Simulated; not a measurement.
Species: Np L. Configuration: [Kr] 4d8. Calculated with a radial shooting solver on a logarithmic mesh with Libxc functionals: non-relativistic Kohn-Sham, TPSS, spin-polarised, spherical densities, point nucleus; open shells are filled with parallel spins first (spin-orbit coupling, left out, can overturn this in heavy ions); meta-GGA in the generalised Kohn-Sham scheme; relativity is left out, which matters for an element this heavy.

Unscreened Slater integrals over Kohn-Sham orbitals (hartree). They are taken over the spin-up orbitals.

integral     value
F0(4d,4d)   2.8583
F2(4d,4d)   1.4613
F4(4d,4d)  0.99748
F0(4d,4p)   2.7949
F2(4d,4p)   1.4301
G1(4d,4p)   1.7235
G3(4d,4p)   1.1194
F0(4d,4s)   2.7735
G2(4d,4s)   1.3086
F0(4p,4p)   2.7460
F2(4p,4p)   1.4349
F0(4p,4s)   2.7263
G1(4p,4s)   1.8319
F0(4s,4s)   2.7091

Derived for the open shells (J is the average intra-shell exchange parameter used in DFT+U). 4d: Racah B = F2/49 - 5 F4/441 = 0.01851 hartree, C = 35 F4/441 = 0.07917 hartree, C/B = 4.28, F4/F2 = 0.683, J = (F2 + F4)/14 = 0.1756 hartree.

The run behind this took 0.14 s (wall time) on one thread (processor not recorded).
